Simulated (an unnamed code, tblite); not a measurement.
Removing and adding an electron: Al(SbMe3)H3 (C3H12AlSb). Total charge 0; singlet. Geometry: r2SCAN-D4/def2-SVP. The unnamed code, gas phase; energy differences of separate SCF runs; the oxidised species was run as a doublet alone; the reduced species was run as a doublet alone.

```tsv
atom	x (Å)	y (Å)	z (Å)
Al1	-2.7181	0.9918	-0.2684
Sb2	-0.1246	0.0410	-0.0017
C3	0.5961	-1.3867	-1.4473
C4	1.5002	1.4546	-0.0972
C5	0.4464	-0.9974	1.7995
H6	1.6363	-1.6588	-1.2165
H7	0.5414	-0.9439	-2.4519
H8	-0.0388	-2.2834	-1.4175
H9	1.4656	1.9792	-1.0625
H10	1.3898	2.1896	0.7126
H11	2.4598	0.9277	0.0064
H12	0.2970	-0.3335	2.6627
H13	-0.1859	-1.8883	1.9205
H14	1.5029	-1.2962	1.7378
H15	-3.4725	-0.4226	-0.3238
H16	-2.5037	1.7885	-1.6446
H17	-2.7919	1.8385	1.0918
```

In the def2 sets Sb takes a core potential; there is no spin–orbit coupling. The xTB rows come from tblite. Correlated methods freeze 12 core orbitals; core or outer-core shells of Sb are correlated, in sets that lack core-valence functions. The rows differ in basis, and correlated rows in double-zeta sets carry the largest basis error.

```
                level  −HOMO (eV)  vertical IE (eV)  −LUMO (eV)  vertical EA (eV)  HOMO–LUMO gap (eV)  IE − EA (eV)                       remarks
             GFN1-xTB       11.58             14.03        5.62              3.21                5.97         10.82                             –
             GFN2-xTB       10.44             12.89        5.65              3.02                4.80          9.87                             –
r2SCANh-D4/def2-TZVPD        7.04                 –        0.55             -0.75                6.49             –  HOMO above zero (-1 doublet)
    PBE0-D4/def2-TZVP        7.45              9.17        0.24                 –                7.21             –                             –
   PBE0-D4/def2-TZVPD        7.45                 –        0.36             -0.68                7.09             –  HOMO above zero (-1 doublet)
         MP2/def2-SVP           –              9.28           –                 –                   –             –                             –
```

Problem. Estimate the rows for HF/def2-SVP, PBE-D4/def2-TZVPD, r2SCANh-D4/def2-TZVP, CCSD/def2-SVP, CCSD(T)/def2-SVP.

Solution. 
```csv
level,−HOMO (eV),vertical IE (eV),−LUMO (eV),vertical EA (eV),HOMO–LUMO gap (eV),IE − EA (eV),remarks
HF/def2-SVP,–,8.76,–,–,–,–,–
PBE-D4/def2-TZVPD,6.38,–,1.09,-0.48,5.29,–,HOMO above zero (-1 doublet)
r2SCANh-D4/def2-TZVP,7.04,9.10,0.51,–,6.54,–,–
CCSD/def2-SVP,–,9.23,–,–,–,–,–
CCSD(T)/def2-SVP,–,9.21,–,–,–,–,–
```

Run but left out: PBE-D4/def2-TZVP (charge +1 doublet: an occupied level 0.04 eV above an empty one).   A HOMO above zero means that the electron is unbound at that level or that self-interaction error raises the level; the energy of removing that electron tells which. Raw xTB energy differences between charge states are shifted by several eV; the methods need an empirical correction for them. A negative affinity means that the extra electron isn't bound; its size then hangs on the basis.

Wall time of the runs with 17 atoms in the input: CCSD(T)/def2-SVP single point in the unnamed code (2 runs), 5.5 to 6 s each on one NVIDIA H100 GPU, with 2 threads; PBE-D4/def2-TZVPD single point in the unnamed code (2 runs), 3.2 to 9 s each on one NVIDIA H100 GPU, with 2 threads; PBE0-D4/def2-TZVPD single point in the unnamed code (2 runs), 4.5 to 9 s each on one NVIDIA H100 GPU, with 2 threads; r2SCANh-D4/def2-TZVPD single point in the unnamed code (2 runs), 4.2 to 14 s each on one NVIDIA H100 GPU, with 2 threads; PBE0-D4/def2-TZVP single point in the unnamed code (2 runs), 7 to 35 s each on 2 threads; r2SCANh-D4/def2-TZVP single point in the unnamed code (2 runs), 14 to 46 s each on 2 threads. They ran on 2 threads of AMD EPYC 7R13, plus one NVIDIA H100 GPU for 8 of the runs. The hosts and some GPUs were shared, and the unnamed code was a development build.
